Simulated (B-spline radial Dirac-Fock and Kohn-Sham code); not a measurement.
## How the levels of bohrium move as electrons are removed

Calculated with a radial B-spline solver, using relaxed Dirac-Fock hole states (ΔSCF) with Breit and QED corrections and a finite nucleus. Each ion is free and in its tabulated ground configuration. No correlation.

Reference: Bh⁹⁹⁺, [He] 2s2 2p4, with K (1s) 182140.2 eV. Shifts from it, in eV (a dash: the subshell is empty, belongs to an open shell averaged over j, or its hole state is left out as unreliable):

| ion | configuration | K (1s) |
| --- | --- | --- |
| Bh¹⁰⁰⁺ | [He] 2s2 2p3 | ? |
| Bh¹⁰¹⁺ | [He] 2s2 2p2 | +1700.3 |
| Bh¹⁰²⁺ | [He] 2s2 2p1 | +2561.2 |
| Bh¹⁰³⁺ | [He] 2s2 | +3429.1 |
| Bh¹⁰⁵⁺ | 1s2 | +5122.1 |
| Bh¹⁰⁶⁺ | 1s1 | +8178.1 |

Task: Give the missing shifts for Bh¹⁰⁰⁺.

Result: K (1s) +846.6 (eV).
